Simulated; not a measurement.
Steps of a relaxation of `C[O][Mo]([CH3])(=[O])=[S]` with RKS PBE0-D4/def2-TZVP.

```sh
$ dft run in.yaml --threads 4 --pin off --events-out ev --progress --plain --max-ram 11315MiB
```

```yaml
crystal:
  periodic: [false, false, false]
  atoms:
    - {symbol: C, position_ang: [-0.912288, -0.601092, 2.104057]}
    - {symbol: O, position_ang: [-0.006242, -0.227925, 1.089223]}
    - {symbol: Mo, position_ang: [0.243287, 0.871776, -0.381167]}
    - {symbol: C, position_ang: [0.991389, -0.289116, -1.971682]}
    - {symbol: O, position_ang: [1.402914, 2.084157, -0.129813]}
    - {symbol: S, position_ang: [-1.590206, 1.721776, -1.082789]}
    - {symbol: H, position_ang: [-0.804918, -1.690726, 2.294677]}
    - {symbol: H, position_ang: [-1.960543, -0.386605, 1.801042]}
    - {symbol: H, position_ang: [-0.679357, -0.054244, 3.043321]}
    - {symbol: H, position_ang: [1.174649, 0.341618, -2.864462]}
    - {symbol: H, position_ang: [0.265347, -1.087008, -2.227839]}
    - {symbol: H, position_ang: [1.952769, -0.737711, -1.640568]}
basis:
  gaussian: {orbitals: def2-TZVP}
hamiltonian: {xc: pbe0, dispersion: d4}
relax: {f_tol: 0.005, max_steps: 150}
```

Positions (Å) and forces (eV/Å) along the path, 11 of 16 steps:

```xyz
12
step=1 energy=-18952.6132 eV
C    -0.912   -0.601    2.104   -0.254   -0.113    0.234
O    -0.006   -0.228    1.089   -0.064    0.284   -0.247
Mo    0.243    0.872   -0.381    0.116    0.833    0.321
C     0.991   -0.289   -1.972    0.122   -0.160   -0.265
O     1.403    2.084   -0.130   -0.913   -1.000   -0.204
S    -1.590    1.722   -1.083    0.749   -0.363    0.265
H    -0.805   -1.691    2.295   -0.028    0.580   -0.139
H    -1.961   -0.387    1.801    0.583   -0.097    0.131
H    -0.679   -0.054    3.043   -0.092   -0.257   -0.538
H     1.175    0.342   -2.864   -0.100   -0.300    0.448
H     0.265   -1.087   -2.228    0.343    0.382    0.134
H     1.953   -0.738   -1.641   -0.463    0.213   -0.139
12
step=3 energy=-18952.6833 eV
C    -0.906   -0.599    2.084   -0.020   -0.011    0.013
O     0.012   -0.217    1.093    0.025    0.004    0.007
Mo    0.249    0.867   -0.368    0.001    0.133    0.025
C     0.976   -0.290   -1.956    0.033   -0.022   -0.024
O     1.388    2.069   -0.128    0.003   -0.095   -0.004
S    -1.557    1.708   -1.063   -0.053   -0.015   -0.007
H    -0.782   -1.667    2.279    0.002    0.005   -0.004
H    -1.932   -0.406    1.758    0.010    0.000   -0.006
H    -0.703   -0.045    3.005   -0.001   -0.001   -0.010
H     1.154    0.332   -2.835   -0.001    0.004    0.003
H     0.256   -1.073   -2.203   -0.002    0.003    0.009
H     1.922   -0.735   -1.631    0.002   -0.005   -0.002
12
step=5 energy=-18952.6846 eV
C    -0.905   -0.600    2.079   -0.018   -0.005   -0.004
O     0.017   -0.208    1.096    0.029    0.014    0.004
Mo    0.248    0.875   -0.366   -0.003    0.001   -0.010
C     0.973   -0.290   -1.951   -0.006   -0.006    0.003
O     1.404    2.061   -0.133   -0.008   -0.003    0.000
S    -1.563    1.715   -1.057    0.009    0.001    0.006
H    -0.768   -1.665    2.278    0.003   -0.007    0.000
H    -1.929   -0.422    1.743   -0.006    0.001   -0.004
H    -0.719   -0.041    2.999    0.002    0.003    0.003
H     1.149    0.328   -2.833   -0.001    0.007   -0.004
H     0.250   -1.072   -2.193   -0.005   -0.004    0.000
H     1.919   -0.736   -1.627    0.004    0.000    0.005
12
step=6 energy=-18952.6852 eV
C    -0.903   -0.602    2.072   -0.022    0.003   -0.005
O     0.031   -0.192    1.106    0.015   -0.020    0.038
Mo    0.256    0.882   -0.362   -0.037   -0.007   -0.029
C     0.966   -0.294   -1.946   -0.008   -0.002    0.003
O     1.415    2.066   -0.140    0.046    0.033    0.005
S    -1.555    1.725   -1.047   -0.017    0.003   -0.002
H    -0.745   -1.664    2.277   -0.003    0.011    0.001
H    -1.925   -0.449    1.713    0.019   -0.003    0.009
H    -0.748   -0.035    2.994   -0.005   -0.014   -0.017
H     1.139    0.323   -2.830    0.002   -0.007    0.002
H     0.237   -1.073   -2.180    0.008    0.005    0.000
H     1.911   -0.743   -1.624    0.002   -0.002   -0.005
12
step=8 energy=-18952.6859 eV
C    -0.900   -0.607    2.057   -0.006    0.020   -0.020
O     0.056   -0.163    1.126   -0.013   -0.024    0.043
Mo    0.267    0.900   -0.354   -0.014    0.002   -0.015
C     0.952   -0.299   -1.932   -0.008    0.008    0.008
O     1.439    2.077   -0.157    0.017    0.011   -0.001
S    -1.546    1.746   -1.029   -0.008   -0.001   -0.001
H    -0.709   -1.662    2.269   -0.008    0.018    0.006
H    -1.913   -0.492    1.661    0.036   -0.001    0.014
H    -0.800   -0.034    2.983   -0.004   -0.026   -0.029
H     1.118    0.306   -2.825    0.002   -0.008    0.001
H     0.216   -1.077   -2.149    0.006    0.003   -0.001
H     1.898   -0.750   -1.617    0.001   -0.002   -0.005
12
step=10 energy=-18952.6863 eV
C    -0.897   -0.608    2.045    0.004    0.011   -0.006
O     0.076   -0.147    1.141   -0.004   -0.004    0.007
Mo    0.274    0.910   -0.347    0.000    0.010    0.004
C     0.945   -0.302   -1.922    0.002    0.000   -0.002
O     1.449    2.086   -0.169   -0.008   -0.010   -0.002
S    -1.546    1.748   -1.013    0.004   -0.003    0.001
H    -0.702   -1.663    2.254   -0.001   -0.002    0.000
H    -1.902   -0.498    1.628    0.005    0.001    0.001
H    -0.823   -0.043    2.978    0.000   -0.004   -0.006
H     1.101    0.294   -2.823    0.000    0.000    0.001
H     0.208   -1.082   -2.124    0.000    0.000    0.000
H     1.894   -0.749   -1.613   -0.001    0.000    0.000
12
step=11 energy=-18952.6863 eV rejected
C    -0.897   -0.607    2.043   -0.004   -0.003    0.003
O     0.081   -0.147    1.143   -0.002    0.007    0.002
Mo    0.273    0.910   -0.346    0.027   -0.024   -0.006
C     0.945   -0.302   -1.920   -0.006   -0.004   -0.004
O     1.449    2.086   -0.173   -0.007    0.013    0.003
S    -1.551    1.743   -1.011   -0.006    0.009   -0.002
H    -0.709   -1.664    2.246    0.000    0.000    0.000
H    -1.900   -0.488    1.626   -0.001    0.000    0.001
H    -0.820   -0.048    2.979    0.001   -0.001   -0.001
H     1.100    0.293   -2.821   -0.001    0.001    0.001
H     0.209   -1.084   -2.121    0.001    0.000   -0.001
H     1.896   -0.748   -1.611   -0.002    0.003    0.003
12
step=13 energy=-18952.6863 eV
C    -0.897   -0.608    2.044    0.001    0.003   -0.001
O     0.079   -0.144    1.144   -0.001   -0.003   -0.001
Mo    0.274    0.909   -0.347   -0.006    0.011    0.000
C     0.945   -0.303   -1.921    0.002   -0.002    0.001
O     1.447    2.088   -0.171    0.004   -0.002    0.000
S    -1.548    1.746   -1.014   -0.001   -0.004    0.002
H    -0.706   -1.664    2.246   -0.001   -0.004    0.000
H    -1.900   -0.491    1.628    0.000    0.001   -0.002
H    -0.821   -0.049    2.980    0.000    0.001    0.002
H     1.101    0.293   -2.822    0.000   -0.001    0.000
H     0.208   -1.083   -2.123    0.001    0.000    0.000
H     1.894   -0.750   -1.611    0.001   -0.001   -0.002
12
step=14 energy=-18952.6863 eV
C    -0.896   -0.606    2.043   -0.004   -0.006    0.006
O     0.081   -0.143    1.144    0.006    0.006   -0.012
Mo    0.273    0.910   -0.348   -0.013   -0.023    0.016
C     0.946   -0.304   -1.919   -0.002    0.001    0.000
O     1.444    2.091   -0.173    0.008    0.013   -0.003
S    -1.553    1.739   -1.011    0.002    0.004   -0.004
H    -0.714   -1.666    2.235   -0.001    0.000   -0.001
H    -1.900   -0.477    1.631    0.000    0.001   -0.002
H    -0.813   -0.057    2.984    0.001    0.002    0.003
H     1.102    0.291   -2.821    0.002    0.000   -0.003
H     0.211   -1.086   -2.121    0.000    0.001    0.001
H     1.896   -0.749   -1.609    0.001    0.001   -0.001
12
step=15 energy=-18952.6863 eV
C    -0.896   -0.606    2.044   -0.005   -0.002    0.004
O     0.080   -0.143    1.144    0.003    0.004   -0.005
Mo    0.272    0.910   -0.347   -0.002   -0.006   -0.001
C     0.946   -0.303   -1.920    0.000    0.000    0.000
O     1.444    2.091   -0.174    0.001    0.004    0.001
S    -1.552    1.739   -1.014    0.002    0.000    0.001
H    -0.716   -1.667    2.235    0.000    0.001    0.000
H    -1.901   -0.476    1.633    0.001    0.000    0.000
H    -0.811   -0.058    2.985    0.001    0.000   -0.001
H     1.102    0.291   -2.821    0.000    0.001    0.000
H     0.211   -1.086   -2.121    0.000    0.000    0.000
H     1.897   -0.748   -1.609    0.000    0.001    0.001
12
step=16 energy=-18952.6863 eV
C    -0.897   -0.606    2.044   -0.003   -0.001    0.003
O     0.080   -0.143    1.144    0.001    0.002   -0.003
Mo    0.272    0.910   -0.348    0.000   -0.001    0.000
C     0.946   -0.303   -1.920    0.000    0.000    0.000
O     1.443    2.091   -0.174    0.001    0.001    0.000
S    -1.552    1.739   -1.014    0.000    0.000    0.000
H    -0.717   -1.667    2.233    0.000    0.001    0.000
H    -1.901   -0.474    1.634    0.001    0.000    0.000
H    -0.810   -0.059    2.986    0.000    0.000   -0.001
H     1.102    0.291   -2.821    0.000    0.000    0.000
H     0.212   -1.086   -2.121    0.000    0.000    0.000
H     1.898   -0.747   -1.609    0.000    0.000    0.000
```

It took 79 s on 4 threads of an Arm Neoverse V2 on a shared host, with 0.77 GiB of host memory at the peak.
